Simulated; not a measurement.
GaH2(nPr) (C3H9Ga). Total charge 0; singlet. Geometry PBE0-D4/def2-SVP.

Cartesian coordinates in Å:
```
C -0.139 0.500 0.649
C 0.161 -0.415 -0.545
C 1.649 -0.664 -0.753
Ga -2.079 0.797 0.901
H -2.799 2.042 0.253
H -2.947 -0.241 1.712
H 0.279 0.054 1.569
H 0.365 1.472 0.508
H -0.261 0.019 -1.470
H -0.350 -1.386 -0.414
H 2.098 -1.139 0.134
H 1.837 -1.321 -1.617
H 2.187 0.282 -0.928
```

Another isomer (singlet) lies 0.82 eV lower at PBE0-D4/def2-TZVP; other spin states weren't run for this one.

Estimate the orbital energies around the gap (eV) with HF/STO-3G, PBE-D4/def2-SVP, B97M-V/def2-TZVP, PBE0-D4/def2-SVP, PBE0-D4/def2-TZVP.


```tsv
orbital	HF/STO-3G	PBE-D4/def2-SVP	B97M-V/def2-TZVP	PBE0-D4/def2-SVP	PBE0-D4/def2-TZVP
HOMO−13	-16.00	-19.56	-20.56	-22.88	-22.78
HOMO−12	-14.98	-19.48	-20.40	-22.84	-22.72
HOMO−11	-14.10	-19.00	-20.29	-21.63	-21.82
HOMO−10	-13.37	-16.27	-17.67	-18.59	-18.79
HOMO−9	-13.10	-14.06	-15.22	-16.13	-16.31
HOMO−8	-11.71	-11.17	-11.78	-12.87	-12.91
HOMO−7	-11.64	-10.88	-11.34	-12.45	-12.47
HOMO−6	-10.49	-9.91	-10.44	-11.47	-11.50
HOMO−5	-9.20	-9.28	-9.77	-10.77	-10.77
HOMO−4	-8.03	-9.17	-9.71	-10.70	-10.74
HOMO−3	-7.98	-8.10	-8.60	-9.53	-9.54
HOMO−2	-7.33	-7.81	-8.32	-9.24	-9.27
HOMO−1	-7.04	-6.87	-7.33	-8.14	-8.17
HOMO	-6.94	-6.29	-6.66	-7.51	-7.51
LUMO	4.87	-2.20	-2.21	-1.39	-1.42
LUMO+1	11.41	0.44	0.21	1.30	0.93
LUMO+2	15.18	1.23	0.82	2.14	1.58
LUMO+3	15.62	1.75	1.41	2.58	2.03
LUMO+4	16.76	1.83	1.63	2.67	2.26
LUMO+5	17.66	2.25	1.91	3.06	2.58
```

Run times: 5 timed runs behind this (inputs of 13 atoms) needed 0.3 to 10 s of wall time each (median 1.8 s), on 2 threads of Intel Xeon Platinum 8488C. Among them: PBE-D4/def2-SVP single point, 1.4 s; PBE0-D4/def2-SVP single point, 1.8 s; PBE0-D4/def2-TZVP single point, 3.1 s; B97M-V/def2-TZVP single point, 10 s. This isn't a like-for-like benchmark. The hosts were shared with other jobs. The program was a development build.
